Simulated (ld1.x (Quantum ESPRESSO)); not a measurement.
## Configuration tests for Es (ultrasoft)

einsteinium, ultrasoft, made with ld1.x (Quantum ESPRESSO) 7.5 (LDA (PZ), fully relativistic). Core [Xe] 4f14 5d10, reference 5f11 6s2 6p6 6d1 7s1 7p0. Waves: 6s (bound): rcut 2.20, rcutus 2.60 bohr; 7s (bound): rcut 2.20, rcutus 2.60 bohr; 6p (bound): rcut 2.15, rcutus 2.40 bohr; 7p (bound, empty): rcut 2.15, rcutus 2.40 bohr; 6d (bound): rcut 3.55, rcutus 4.10 bohr; 6d channel at 1.55 Ry: rcut 3.55, rcutus 4.10 bohr; 5f (bound): rcut 1.25, rcutus 1.60 bohr; 5f channel at 2.55 Ry: rcut 1.25, rcutus 1.60 bohr. Local part: all-electron potential smoothed inside 2.05 bohr (lloc = -1). Core correction: Bessel-smoothed model core inside 1.45 bohr. Augmentation charge: PSQ, radius 1.40 bohr.

Open shells are filled in proportion to 2j + 1 (rel_dist='average').

Energies are relative to the spin-unpolarised reference configuration 5f11 6s2 6p6 6d1 7s1 7p0; without spin polarisation the order of configurations can differ from experiment. Not all tests gave a result: test run stopped at test 5 of 7 (negative rho). The frozen-core shift is the all-electron ΔE with the core orbitals held at their reference shape minus the fully relaxed ΔE.

Its overlap operator is not positive definite in a basis up to 400 Ry (lowest eigenvalue p1/2 -0.29), so the file is unfit for use: the generalised eigenproblem breaks down once the basis is large enough, and its test numbers describe a broken file.

```tsv
valence configuration	charge	ΔE all-electron (eV)	error AE − PS (meV)	frozen-core shift (meV)
5f11 6s2 6p6 6d0 7s2 7p0	0	-3.384	-44	0.0
5f11 6s2 6p6 6d0 7s1 7p0	+1	3.573	-49	+0.3
5f11 6s2 6p6 6d0 7s0 7p0	+2	16.339	-59	+0.8
5f11 6s2 6p6 6d0 7s1 7p1	0	0.008	-50	+0.2
```

A Bessel basis up to 400 Ry misses an occupied level by 0.03 Ry, so cutoffs and ghosts were not judged.

The run behind this took 8.5 s of wall time on one thread (processor not recorded).
